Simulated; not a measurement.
Diphenyliodonium bromide, `[Br-].c1ccc([I+]c2ccccc2)cc1`, relaxed as a singlet with RKS PBE-D4/def2-SVP, starting from the GFN2-xTB geometry. Force threshold 0.03 eV/Å.

In the def2 sets I takes a core potential; there is no spin–orbit coupling.

Start:

Cartesian coordinates in Å:
```
Br -1.284 -0.706 1.416
C -3.922 1.809 -2.254
C -3.092 1.009 -3.019
C -1.859 0.611 -2.524
C -1.486 1.018 -1.258
I 0.501 0.382 -0.506
C 1.893 -0.694 0.852
C 2.772 -1.577 0.257
C 3.699 -2.238 1.047
C 3.742 -2.003 2.410
C 2.860 -1.106 2.989
C 1.927 -0.444 2.207
C -2.297 1.824 -0.489
C -3.524 2.222 -0.993
H -4.884 2.112 -2.640
H -3.400 0.686 -4.002
H -1.202 -0.009 -3.115
H 2.731 -1.750 -0.809
H 4.385 -2.939 0.593
H 4.465 -2.521 3.023
H 2.897 -0.916 4.051
H 1.230 0.245 2.661
H -1.988 2.131 0.499
H -4.166 2.854 -0.397
```

**Question.** Estimate the energy that the relaxation releases and the steps that it takes.

**Answer.** 26.0 kJ/mol, in 9 steps; 48 s on 4 threads of Arm Neoverse V1 on a shared host. No frequencies were taken in this run, so the end may be a saddle point.

**Question.** Does the start keep its bonding?

**Answer.** By distances, no bond broke or formed. The bond that changes most is Br1–I6, from 2.84 to 3.00 Å (atoms count from 1).

**Question.** Predict the relaxed structure.

**Answer.** 
```xyz
24

Br   -1.3287   -0.0705    2.0530
C    -3.8777    1.8800   -2.4399
C    -2.9898    1.0363   -3.1225
C    -1.8399    0.5470   -2.4720
C    -1.6186    0.9360   -1.1497
I     0.3877    0.3197   -0.3736
C     1.8177   -0.7860    0.9549
C     2.6893   -1.6070    0.2372
C     3.7482   -2.2182    0.9367
C     3.8978   -2.0019    2.3143
C     2.9934   -1.1766    3.0045
C     1.9280   -0.5609    2.3237
C    -2.4852    1.7635   -0.4391
C    -3.6259    2.2437   -1.1055
H    -4.7802    2.2524   -2.9480
H    -3.1918    0.7362   -4.1624
H    -1.1410   -0.1205   -3.0010
H     2.5646   -1.7759   -0.8447
H     4.4455   -2.8761    0.3951
H     4.7212   -2.4882    2.8590
H     3.1122   -1.0056    4.0856
H     1.1859    0.0614    2.8480
H    -2.2906    2.0025    0.6174
H    -4.3221    2.9085   -0.5710
```
Bond lengths: 12 × C–C 1.39 to 1.41 Å; 2 × C–I 2.24 Å; 1 × Br–I 3.00 Å; 10 × C–H 1.10 Å.
